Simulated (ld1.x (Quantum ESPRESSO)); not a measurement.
**PBE RRKJ dataset for Pa, fully relativistic all-electron reference.**

ld1.x (Quantum ESPRESSO) 7.5 input, shortened:

```
&input
   title='Pa', zed=91., rel=2, dft='PBE', iswitch=3,
   config='[Rn] 5f2 6d1 7s0 7p0', rel_dist='average'
 /
 &inputp
   pseudotype=2, tm=.false., rho0=0.005, lloc=1,
   nlcc=.false.
 /
4
6S  1  0   2.00   0.00  1.55  1.55  0.0
6D  3  2   1.00   0.00  2.35  2.35  0.0
5F  4  3   2.00   0.00  1.70  1.70  0.0
6P  2  1   6.00   0.00  1.75  1.75  0.0
 &test
   configts(1)='5f2 6s2 6p6 6d1 7s0 7p0'
 /
```

Open shells are filled in proportion to 2j + 1 (rel_dist='average').

Poles of the logarithmic derivatives, all-electron (AE) and pseudo (PS). s: poles at -4.0, 4.7 (AE) and -4.0, 3.6 (PS) Ry. p1/2: poles at -2.5 (AE) and -1.8 (PS) Ry. p3/2: poles at -1.5 (AE) and -1.8 (PS) Ry. d3/2: poles at 1.1 (AE) and 1.0 (PS) Ry. d5/2: poles at 1.3 (AE) and 1.2 (PS) Ry. f5/2: poles at -0.8 (AE) and -0.8 (PS) Ry. f7/2: poles at -0.7 (AE) and -0.7 (PS) Ry. Test radius 2.54 bohr.

- Configuration tests: 1 of 7 tests not solved or not reliable; not counted: 5f2 6s2 6p6 6d1 7s0 7p1 (solver errors, printed error -2.0 eV)

A Bessel basis up to 400 Ry misses an occupied level by 0.93 Ry, so cutoffs and ghosts were not judged. The potential misses its own reference levels by up to 5.9 eV, so it is not fit for use.

The calculation behind this took 2.7 s on one thread (processor not recorded).
